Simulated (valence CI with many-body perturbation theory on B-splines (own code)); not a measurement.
**Sg75+: electric-dipole lines**

Level of theory: configuration interaction combined with many-body perturbation theory (CI+MBPT): three valence electrons over a frozen Dirac-Fock core [Ar] 3d10, radial functions for each j: 11 s, 11 p, 9 d, 7 f, 5 g, 2 h, 1 i, with the one-electron correlation potential Σ1, the two-electron term Σ2, the three-electron term Σ3, Breit, model QED; selected CI, second order for the rest (own B-spline code, finite nucleus).

No measured spectrum was set against this ion. As an estimate, large intervals hold to a few tenths of a per cent, small ones and those within an open d or f shell to about a per cent.

Lines 1 to 50 of 279 in falling wavelength, among levels below 2213.7 eV, chosen from the strongest by gf and those to the six lowest levels. Wavelengths and rates use the calculated energies. Electric multipoles are in the length gauge, E1 and E2 with the static RPA response of the core. Weak lines are less certain than strong ones. Lines between different terms over intervals too small for the method are left out, as are lines whose strength nearly cancels. The highest levels of a list are the least certain.

Levels are named by their leading jj configuration (3d3/2^4 stands for four electrons in 3d with j = 3/2), which in mixed levels can hold well under half, so a name can repeat and another be missing. Letters in brackets count levels of one name in rising energy.

```csv
λ vac (Å),Upper,Lower,A (s⁻¹),S (a.u.)
75.35,(4p1/2 4p3/2 4d3/2) J=7/2,(4s 4p3/2 4d3/2) J=5/2 [b],2.15e+10,3.63e-02
73.73,(4s 4p1/2 4d3/2) J=5/2,(4s^2 4d3/2) J=3/2,3.79e+10,4.50e-02
73.72,(4s 4p1/2 4p3/2) J=3/2 [a],(4s^2 4p3/2) J=3/2,7.59e+09,6.00e-03
71.17,(4p1/2 4p3/2 4d5/2) J=9/2,(4s 4p3/2 4d5/2) J=7/2 [b],1.98e+10,3.52e-02
69.53,(4p1/2 4p3/2 4d5/2) J=7/2 [b],(4s 4p3/2 4d5/2) J=5/2 [b],3.80e+10,5.04e-02
69.22,(4p1/2^2 4d3/2) J=3/2,(4s 4p1/2 4d3/2) J=3/2 [b],3.53e+10,2.31e-02
68.68,(4s 4p1/2 4f5/2) J=7/2,(4s^2 4f5/2) J=5/2,5.76e+10,7.37e-02
68.40,(4p1/2 4p3/2^2) J=5/2,(4s 4p3/2^2) J=3/2,3.01e+10,2.85e-02
68.14,(4s 4p1/2 4d5/2) J=7/2,(4s^2 4d5/2) J=5/2,5.27e+10,6.58e-02
67.69,(4s 4p1/2 4p3/2) J=5/2,(4s^2 4p3/2) J=3/2,4.68e+10,4.30e-02
67.53,(4s 4p1/2 4f7/2) J=9/2,(4s^2 4f7/2) J=7/2,7.10e+10,1.08e-01
66.52,(4p1/2 4p3/2 4d3/2) J=5/2 [a],(4s 4p3/2 4d3/2) J=5/2 [a],3.44e+10,2.99e-02
66.24,(4p1/2 4p3/2 4d5/2) J=9/2,(4s 4p3/2 4d5/2) J=7/2 [a],2.31e+10,3.31e-02
66.08,(4s 4p1/2 4f7/2) J=7/2 [b],(4s^2 4f7/2) J=7/2,5.45e+10,6.21e-02
66.07,(4s 4p1/2 4f5/2) J=3/2,(4s^2 4f5/2) J=5/2,6.25e+10,3.56e-02
65.36,(4p1/2 4p3/2 4d5/2) J=3/2 [b],(4s 4p3/2 4d5/2) J=3/2 [b],4.21e+10,2.32e-02
65.23,(4s 4p1/2 4f5/2) J=5/2 [b],(4s^2 4f5/2) J=5/2,4.73e+10,3.89e-02
65.16,(4s 4p1/2 4f7/2) J=5/2,(4s^2 4f7/2) J=7/2,6.68e+10,5.47e-02
64.81,(4p1/2 4p3/2 4d3/2) J=7/2,(4s 4p3/2 4d3/2) J=7/2,4.38e+10,4.71e-02
64.73,(4s 4p1/2 4d5/2) J=5/2 [b],(4s^2 4d5/2) J=5/2,5.31e+10,4.27e-02
64.67,(4p1/2^2 4p3/2) J=3/2,(4s 4p1/2 4p3/2) J=3/2 [b],5.01e+10,2.67e-02
64.67,(4p1/2 4p3/2 4d3/2) J=3/2 [a],(4s 4p3/2 4d3/2) J=3/2 [a],3.95e+10,2.11e-02
64.40,(4p1/2 4p3/2 4d5/2) J=5/2 [a],(4s 4p3/2 4d5/2) J=3/2 [a],4.81e+10,3.81e-02
64.32,(4s 4p1/2^2) J=1/2,(4s^2 4p1/2) J=1/2,1.09e+11,2.86e-02
63.93,(4p1/2^2 4d5/2) J=5/2,(4s 4p1/2 4d5/2) J=3/2,5.35e+10,4.14e-02
63.92,(4s 4p1/2 4d5/2) J=3/2,(4s^2 4d5/2) J=5/2,6.92e+10,3.57e-02
63.85,(4p1/2^2 4f5/2) J=5/2,(4s 4p1/2 4f5/2) J=3/2,5.12e+10,3.95e-02
63.75,(4s 4p1/2 4d3/2) J=3/2 [b],(4s^2 4d3/2) J=3/2,4.72e+10,2.42e-02
63.24,(4p1/2 4p3/2 4d5/2) J=3/2 [b],(4s 4p3/2 4d5/2) J=1/2,5.11e+10,2.55e-02
63.14,(4p1/2^2 4d5/2) J=5/2,(4s 4p1/2 4d5/2) J=5/2 [b],6.69e+10,4.99e-02
63.09,(4p1/2 4p3/2 4d5/2) J=5/2 [b],(4s 4p3/2 4d5/2) J=7/2 [b],3.70e+10,2.75e-02
62.78,(4p1/2 4p3/2^2) J=1/2,(4s 4p3/2^2) J=1/2,1.07e+11,2.60e-02
62.56,(4p1/2^2 4f7/2) J=7/2,(4s 4p1/2 4f7/2) J=5/2,9.43e+10,9.12e-02
61.74,(4p1/2^2 4f7/2) J=7/2,(4s 4p1/2 4f7/2) J=7/2 [b],9.26e+10,8.61e-02
61.71,(4p1/2 4p3/2 4d5/2) J=3/2 [a],(4s 4p3/2 4d5/2) J=5/2 [a],9.67e+10,4.49e-02
61.60,(4p1/2^2 4f5/2) J=5/2,(4s 4p1/2 4f5/2) J=7/2,8.68e+10,6.01e-02
61.58,(4p1/2 4p3/2^2) J=5/2,(4s 4p1/2 4f5/2) J=5/2 [b],5.61e+10,3.88e-02
61.47,(4s 4p1/2 4p3/2) J=3/2 [b],(4s^2 4p3/2) J=3/2,7.20e+10,3.30e-02
61.06,(4p1/2 4p3/2 4d5/2) J=5/2 [a],(4s 4p3/2 4d5/2) J=5/2 [a],5.68e+10,3.83e-02
60.57,(4s 4p1/2 4p3/2) J=1/2,(4s^2 4p3/2) J=3/2,7.91e+10,1.74e-02
60.52,(4p1/2^2 4f7/2) J=7/2,(4s 4p1/2 4f7/2) J=9/2,1.35e+11,1.18e-01
60.35,(4p1/2^2 4d3/2) J=3/2,(4s 4p1/2 4d3/2) J=5/2,1.52e+11,6.60e-02
60.20,(4p1/2^2 4d5/2) J=5/2,(4s 4p1/2 4d5/2) J=7/2,1.38e+11,8.89e-02
59.88,(4p1/2^2 4f5/2) J=5/2,(4s 4p3/2^2) J=5/2,6.37e+10,4.05e-02
59.42,(4p1/2 4p3/2 4d5/2) J=7/2 [a],(4s 4p3/2 4d5/2) J=9/2,1.11e+11,9.19e-02
59.18,(4p1/2 4p3/2 4d5/2) J=5/2 [b],(4s 4p3/2 4d5/2) J=7/2 [a],6.85e+10,4.20e-02
58.98,(4p1/2 4p3/2 4d5/2) J=7/2 [b],(4s 4p3/2 4d5/2) J=7/2 [a],4.22e+10,3.42e-02
58.98,(4p1/2^2 4p3/2) J=3/2,(4s 4p1/2 4p3/2) J=5/2,1.59e+11,6.43e-02
58.79,(4p1/2 4p3/2^2) J=5/2,(4s 4p1/2 4f5/2) J=7/2,5.52e+10,3.32e-02
58.75,(4p1/2 4p3/2^2) J=3/2,(4s 4p3/2^2) J=5/2,1.00e+11,4.00e-02
```

Cost: the calculation behind this needed 1.7 min of wall time on one thread of Arm Neoverse V2. The host was shared with other jobs, which can slow a run.
